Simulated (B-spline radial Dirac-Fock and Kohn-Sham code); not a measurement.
# Ionisation of each subshell: Lr⁹⁹⁺

System: lawrencium as Lr⁹⁹⁺, [He] 2s2; nuclear rms radius 5.9465 fm (A = 266).

Method: ΔSCF Dirac-Fock with Breit, self-energy and vacuum polarisation, finite nucleus, configuration average. Computed with a radial atomic solver. Electron correlation is not included. Energies are counted from the vacuum level.

All terms are in eV, carry their sign (relaxation lowers the binding energy) and add up to the binding energy; ⟨r⟩ is the mean radius of the orbital in the initial state.

| subshell | −ε (Koopmans) | relaxation | Gaunt | retardation | QED | binding energy | ⟨r⟩ (bohr) |
| --- | --- | --- | --- | --- | --- | --- | --- |
| K (1s) | 169484.7 | -8.52 | -547.32 | 6.50 | -391.80 | 168543.6 | 0.011 |
| L1 (2s) | 43301.3 | -0.52 | -73.02 | 6.55 | -75.69 | 43158.6 | 0.046 |

For the deepest level, K (1s), the Breit terms make up -0.321 % of the binding energy, QED -0.232 % and orbital relaxation -0.005 %.

Going to the tabulated ground configuration of the next ion removes an electron from L1 (2s), computed at 43158.6 eV. NIST lists 43200 ± 500 eV as the ionisation energy of this species (theoretical), +41.37 eV from the computed value, within the stated uncertainty.
